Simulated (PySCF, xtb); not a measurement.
Ga(H)(OH)2(OH2) (GaH5O3), SMILES O.[GaH]([OH])[OH] (of its parts, which are bonded in the computed structure), neutral, multiplicity 1. Other conformers were not sampled.

Harmonic wavenumbers (cm⁻¹) from GFN2-xTB in xtb at its own minimum, in rising order: 91, 155, 171, 192, 245, 257, 305, 400, 412, 479, 481, 511, 553, 567, 600, 1429, 1896, 3464, 3486, 3726, 3729.

Problem. What does PBE-D3(BJ)/def2-SVP (PySCF) give at its own minimum? (The exact figures need the calculation; the answer reports its results.)

Solution. 29, 187, 199, 220, 246, 316, 486, 505, 563, 627, 643, 722, 745, 778, 798, 1602, 1946, 3456, 3524, 3760, 3761. Paired by order, the mean absolute difference is 100 cm⁻¹ and the zero-point energies are 33.1 and 35.9 kcal/mol.
